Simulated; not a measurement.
Reactions of C2H7BN2 (`BCC(=N)N`).

Gas-phase electronic energies from the program, PBE0-D4/def2-TZVP geometries. CCSD(T)/CBS adds triple-zeta CCSD(T) − MP2 to the extrapolated MP2 energy (def2 sets, frozen cores). This one scheme is used for every species. Functionals use def2-TZVPP. def2 core potentials past Kr. For Se, Te outer-core shells are correlated without core-valence functions, which leaves a few kJ/mol of doubt a bond. Scalar relativity is left out up to krypton. Each species was taken in one conformer, which may not be the lowest. Close contacts that the SMILES don't draw, and that count in the energies: Se···B 2.25 Å in `B[SiH](F)[SeH]`; O···B 1.65 Å in `BC(O)OC`.

```tsv
reaction	MP2/CBS(def2) (eV)	PBE-D4 (eV)	B2PLYP (eV)	CCSD(T)/CBS(def2) (eV)
`BCC(=N)N` + `CCC#CF` → `BCC#CF` + `CCC(=N)N`	0.00	0.02	0.01	0.00
`BCC(=N)N` + `C=N[SiH2]C` → `B[SiH2]N=C` + `CCC(=N)N`	0.82	0.72	0.77	0.74
`BCC(=N)N` + `F[SiH2][SeH]` → `B[Se][SiH2]F` + `CC(=N)N`	-0.91	-0.86	-0.86	-0.87
`BCC(=N)N` + `[SiH3][SeH]` → `N=C(N)[Se][SiH3]` + `BC`	-0.07	-0.11	-0.03	0.01
`BCC(=N)N` + `C[SiH](F)[SeH]` → `B[SiH](F)[SeH]` + `CCC(=N)N`	0.64	0.34	0.67	0.64
`BCC(=N)N` + H₂Te → `B[TeH]` + `CC(=N)N`	-0.86	-0.83	-0.80	-0.82
`BCC(=N)N` + `C/N=C/O` → `BN=CO` + `CCC(=N)N`	-1.37	-1.42	-1.39	-1.34
`BCC(=N)N` + CH₃OH → `BOC` + `CC(=N)N`	-1.53	-1.52	-1.61	-1.53
`BCC(=N)N` + `COCO` → `BC(O)OC` + `CC(=N)N`	0.07	-0.09	0.07	0.09
`BCC(=N)N` + `C=C=CN` → `BNC=C=C` + `CC(=N)N`	-1.58	-1.57	-1.62	-1.57
```

Largest T1 diagnostic: 0.015, for `BN=CO`.

Wall-clock times of runs on species here (3 to 13 atoms): PBE-D4/def2-TZVPP single point (24 runs), 0.3 to 11 s each; PBE0-D4/def2-TZVP vibrational analysis (18 runs), 1.5 s to 3.3 min each. They ran on 2 to 4 threads of various AMD EPYC, Arm Neoverse and Intel Xeon processors (where recorded). Some hosts were shared with other jobs. The program was a development build.
